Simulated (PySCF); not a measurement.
A side-by-side comparison of computed properties.

First species: C6H5N3.
Numbering: `[N:1]#[C:2][c:3]1[cH:4][cH:5][n:6][c:7]([NH2:8])[cH:9]1` (hydrogens: H10 on C4; H11 on C5; H12, H13 on N8; H14 on C9)

Second species: C₄H₁₂NP₃.
Z-matrix (Å and degrees, GFN2-xTB geometry), rows numbered from 1:
```
C 
N   1  1.4400
C   2  1.4439  1  116.05
P   2  1.6738  1  123.82  3   169.27
P   4  2.0416  2  102.69  1    -1.10
C   5  1.8719  4  100.29  2   176.35
C   6  1.5166  5  117.50  4    -5.28
P   7  1.8613  6  113.74  5  -177.85
H   1  1.0936  2  109.46  3   141.70
H   1  1.0892  2  109.68  3    21.80
H   1  1.0955  2  111.47  3   -99.35
H   3  1.0883  2  109.12  1   179.49
H   3  1.0932  2  110.29  1   -60.90
H   3  1.0941  2  111.12  1    59.57
H   6  1.0964  5  105.80  4  -128.64
H   6  1.0962  5  106.33  4   118.51
H   7  1.0950  6  110.74  5    61.45
H   7  1.0954  6  110.70  5   -57.09
H   8  1.3953  7   95.54  6   -46.47
H   8  1.3957  7   95.57  6    45.82
```

Levels: PBE0/pcSseg-1 for dipole moment, HOMO energy, LUMO energy and HOMO–LUMO gap; GFN2-xTB for rotational constant A and rotational constant C. Geometries: GFN2-xTB. All species are isolated and taken at one optimised geometry, non-relativistic unless stated; the electronic structure was computed with PySCF and density fitting.

The conformers computed, where there is a choice (atom-mapped SMILES and torsion angles):
- `[N:1]#[C:2][c:3]1[cH:4][cH:5][n:6][c:7]([NH2:8])[cH:9]1`: H–N8–C7–N6 -165°, H–N8–C7–N6 -11°
- `[CH3:1][N:2]([CH3:3])/[P:4]=[P:5]/[CH2:6][CH2:7][PH2:8]`: C1–N2–P4–P5 -1°, P4–P5–C6–C7 -5°, P5–C6–C7–P8 -178°, H–P8–C7–C6 -46°, H–P8–C7–C6 46°

(1) Which of the two has the higher HOMO–LUMO gap, and by how much?

(2) Which of the two has the higher HOMO energy, and by how much?

(3) Which of the two has the higher rotational constant C, and by how much?

(4) Which has the higher dipole moment?

(5) Which of the two has the higher rotational constant A, and by how much?

(6) Which has the higher LUMO energy?

Answers

(1) The first: 5.01 eV against 4.32 eV, a difference of 0.69 eV.

(2) The second: -5.95 eV against -6.85 eV, a difference of 0.90 eV.

(3) The first: 0.917 GHz against 0.410 GHz, a difference of 0.507 GHz.

(4) The first: 3.90 D against 2.66 D, a difference of 1.24 D.

(5) The first: 3.687 GHz against 3.109 GHz, a difference of 0.578 GHz.

(6) The second: -1.63 eV against -1.84 eV, a difference of 0.21 eV.

On the first: The dipole matches unit charges of opposite sign 0.81 Å apart (1 e·Å = 4.8032 D).

On the second: A dipole of 2.66 D is allowed in C1, and pure rotational transitions are dipole-allowed. The dipole equals about 8.9 × 10⁻³⁰ C·m (1 D = 3.33564 × 10⁻³⁰ C·m).

Of two timed runs behind this (PBE0/pcSseg-1 NMR shielding; inputs of 14 to 20 atoms), the shorter took 27 s of wall time and the longer 1.8 min, on one thread (processor not recorded).
